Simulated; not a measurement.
Species: the cadmium ion Cd3+. Configuration: [Ar] 3d10 4s1 4p6 4d9 5d1 (not the ground configuration). Calculated with a radial shooting solver on a logarithmic mesh with Libxc functionals: Dirac Kohn-Sham, LDA (Slater exchange, Perdew-Wang correlation), spin-unpolarised, spherical densities, point nucleus; open shells fill j = l - 1/2 first.

Normalised radial functions P(r) = r R(r) (large component), r in bohr:

r	4d3/2	5p1/2
0.001049	0.0000	0.0008
0.001628	0.0000	0.0014
0.002528	0.0000	0.0027
0.003926	0.0001	0.0051
0.006145	0.0003	0.0101
0.009541	0.0011	0.0199
0.01481	0.0035	0.0385
0.023	0.0112	0.0705
0.03572	0.0332	0.1158
0.05546	0.0903	0.1555
0.08611	0.2130	0.1349
0.1348	0.4067	-0.0117
0.2093	0.5347	-0.2079
0.3249	0.3174	-0.1701
0.5045	-0.3435	0.1998
0.7834	-0.9477	0.3539
1.216	-0.9060	-0.1403
1.889	-0.4386	-0.6907
2.956	-0.0933	-0.5932
4.59	-0.0064	-0.1755
7.127	-0.0001	-0.0122
11.07	0.0000	-0.0001

4d3/2: eigenvalue -56.029 eV, 1 radial node at r = 0.412 bohr, <r> = 1.14 bohr, 90 % of the charge inside 1.75 bohr. 5p1/2 (empty): eigenvalue -29.066 eV, 3 radial nodes at r = 0.131, 0.408, 1.11 bohr, <r> = 2.47 bohr, 90 % of the charge inside 3.57 bohr.

The run behind this took 0.13 s of wall time on one thread (processor not recorded).
